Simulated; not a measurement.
Consider the isomerisation: `OC[SiH](F)S` → `OC(F)([SiH3])S`.

Computed with an electronic-structure code on PBE0-D4/def2-TZVP structures; ΔE is electronic, products minus reactants. CCSD(T)/CBS adds triple-zeta CCSD(T) − MP2 to the extrapolated MP2 energy (def2 sets, frozen cores). DFT in def2-TZVPP. Each species was taken in one conformer, which may not be the lowest.

```json
{"level": "PBE-D4", "ΔE (kJ/mol)": "275.0", "difference from CCSD(T)/CBS": "-22.6"}
{"level": "PBE0-D4", "ΔE (kJ/mol)": "286.6", "difference from CCSD(T)/CBS": "-11.0"}
{"level": "PBE", "ΔE (kJ/mol)": "275.5", "difference from CCSD(T)/CBS": "-22.1"}
{"level": "r2SCAN", "ΔE (kJ/mol)": "288.3", "difference from CCSD(T)/CBS": "-9.3"}
{"level": "MP2/def2-TZVPP", "ΔE (kJ/mol)": "304.5", "difference from CCSD(T)/CBS": "6.9"}
{"level": "CCSD(T)/def2-TZVPP", "ΔE (kJ/mol)": "292.3", "difference from CCSD(T)/CBS": "-5.3"}
{"level": "HF/def2-QZVPP", "ΔE (kJ/mol)": "303.2", "difference from CCSD(T)/CBS": "5.6"}
{"level": "MP2/def2-QZVPP", "ΔE (kJ/mol)": "308.3", "difference from CCSD(T)/CBS": "10.7"}
{"level": "SCS-MP2/def2-QZVPP", "ΔE (kJ/mol)": "303.0", "difference from CCSD(T)/CBS": "5.4"}
{"level": "CCSD/CBS(def2)", "ΔE (kJ/mol)": "302.0", "difference from CCSD(T)/CBS": "4.4"}
{"level": "CCSD(T)/CBS", "ΔE (kJ/mol)": "297.6", "difference from CCSD(T)/CBS": "0"}
```

Largest T1 diagnostic among the species: 0.013.

From PBE to PBE0 (25 % exact exchange), in def2-TZVPP and without D4, ΔE moves by +11.5 kJ/mol.

CCSD(T)/CBS has its own doubt, a few kJ/mol and more with outer-core shells, so smaller differences from it don't rank the levels.

Wall times of runs on species here (10 atoms): PBE-D4/def2-TZVPP single point (2 runs), 2 to 2.3 s each; PBE0-D4/def2-TZVPP single point (2 runs), 2.5 to 2.9 s each; MP2/def2-QZVPP single point (2 runs), 16 to 19 s each; PBE0-D4/def2-TZVP relaxation (2 runs), 22 to 36 s each; CCSD(T)/def2-TZVPP single point (2 runs), 2 to 2.3 min each. They ran on 4 threads of Arm Neoverse V2. The hosts were shared, and the program was a development build.
